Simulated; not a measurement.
Results of a calculation; reference values are marked as such.
Valence configurations of neutral thorium (all share [Rn]). Code: a radial shooting solver on a logarithmic mesh with Libxc functionals. Model: scalar-relativistic Kohn-Sham, r2SCAN, spin-polarised, spherical densities, finite nucleus; open shells are filled with parallel spins first (spin-orbit coupling, left out, can overturn this in heavy ions); meta-GGA in the generalised Kohn-Sham scheme; Fermi nuclear charge, rms radius 5.7848 fm. Energies are relative to 6d2 7s2; eigenvalues in eV for spin up.

\begin{tabular}{lrrrrrr}
valence & E (eV) & moment (Bohr magnetons) & e(5f) & e(6d) & e(7p) & e(7s) \\ \hline
6d2 7s2 & 0.000 & 2 & - & -3.568 & - & -4.870 \\
5f1 6d2 7s1 & 1.070 & 4 & -0.396 & -2.390 & - & -4.409 \\
6d1.5 7s2 7p0.5 & 1.225 & 2 & - & -4.338 & -1.813 & -5.493 \\
6d2 7p2 & 5.627 & 4 & - & -5.411 & -2.746 & - \\
5f1 6d1 7s2 & 0.644 & 2 & -1.312 & -2.666 & - & -4.386 \\
5f1 6d1.5 7s1 7p0.5 & 1.734 & 4 & -1.408 & -3.065 & -1.662 & -4.976 \\
6d2.5 7s1.5 & 0.068 & 3 & - & -3.378 & - & -4.888 \\
6d4 & 1.335 & 4 & - & -2.487 & - & - \\
6d2 7s1 7p1 & 1.919 & 4 & - & -4.628 & -2.182 & -5.978 \\
\end{tabular}

NIST lists [Rn] 6d2 7s2 as the ground configuration; this level of theory agrees among the configurations tried. The energies are those of spherical high-spin densities, not of single terms. No valid solution was reached for [Rn] 5f2 7s2.

Timing: 10 timed runs behind this (1 unconverged or failed) lasted 0.34 to 4.8 s of wall time each (median 0.38 s), on one thread (processor not recorded).
